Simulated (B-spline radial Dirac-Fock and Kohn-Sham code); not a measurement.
**Form factor and incoherent scattering function of Ac³⁴⁺**

System: the Ac³⁴⁺ ion, configuration [Kr] 4d10 4f9.

Level of theory: Dirac-Fock densities; a radial B-spline solver. f₀ is the Fourier transform of the spherical electron density, S the Waller-Hartree incoherent function, and s = sin θ/λ. The electron scattering factor follows from the Mott-Bethe formula f_e = 0.023934 Å⁻¹·(Z − f₀)/s².

| s (Å⁻¹) | f₀ | S | f_e (Å) |
| --- | --- | --- | --- |
| 0 | 55.000 | 0.000 | – |
| 0.09 | 54.749 | 0.182 | 101.205 |
| 0.1 | 54.691 | 0.224 | 82.116 |
| 0.13 | 54.479 | 0.377 | 48.890 |
| 0.16 | 54.213 | 0.568 | 32.523 |
| 0.19 | 53.895 | 0.796 | 23.274 |
| 0.24 | 53.253 | 1.254 | 14.854 |
| 0.29 | 52.477 | 1.804 | 10.394 |
| 0.36 | 51.183 | 2.709 | 6.984 |
| 0.44 | 49.446 | 3.906 | 4.890 |
| 0.54 | 46.957 | 5.585 | 3.451 |
| 0.66 | 43.645 | 7.762 | 2.492 |
| 0.81 | 39.271 | 10.562 | 1.814 |
| 1 | 33.817 | 13.998 | 1.321 |
| 1.23 | 27.973 | 17.796 | 0.965 |
| 1.51 | 22.506 | 21.863 | 0.698 |
| 1.85 | 18.201 | 26.158 | 0.495 |
| 2.27 | 15.162 | 30.676 | 0.343 |
| 2.79 | 12.734 | 35.106 | 0.234 |
| 3.42 | 10.198 | 38.998 | 0.161 |
| 4.2 | 7.627 | 42.368 | 0.110 |
| 5.15 | 5.760 | 45.273 | 0.075 |
| 6.32 | 4.683 | 47.784 | 0.051 |

f₀ starts at the number of electrons, 55, and has fallen to half at s ≈ 1.25 Å⁻¹. The sum of ⟨r²⟩ over the electrons is 4.217 bohr². For an ion f_e diverges as s goes to zero, because of the net charge.

Values without a named source are computed, but for edge energies of neutral atoms, which are taken from tables.
